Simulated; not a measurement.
Coulomb parameter of the 5f shell of the curium ion Cm2+ in the model configuration [Rn] 5f6.5 7s1.5, as a second difference U = [E(n + 0.5) + E(n - 0.5) - 2 E(n)] / (0.5)^2 with all orbitals relaxed. "Bare": the charge of the atom changes with n. "Screened": the 7s shell takes up the change at fixed total charge, which measures U(5f,5f) + U(7s,7s) - 2 U(5f,7s). Method: Dirac Kohn-Sham, BLYP, spin-unpolarised, spherical densities, finite nucleus; open shells are shared between the two j in proportion to 2j + 1; Fermi nuclear charge, rms radius 5.8153 fm; computed with a radial shooting solver on a logarithmic mesh with Libxc functionals.

| case | configuration | E - E(n) (eV) |
|---|---|---|
| start | [Rn] 5f6.5 7s1.5 | 0.000 |
| bare +0.5 | [Rn] 5f7 7s1.5 | -10.620 |
| bare -0.5 | [Rn] 5f6 7s1.5 | 14.131 |
| screened +0.5 | [Rn] 5f7 7s1 | -3.066 |
| screened -0.5 | [Rn] 5f6 7s2 | 4.151 |

U(bare) = 14.044 eV, U(screened by 7s) = 4.341 eV.

Cost: 5 timed runs behind this took 0.15 to 0.18 s of wall time each (median 0.17 s), on one thread (processor not recorded).
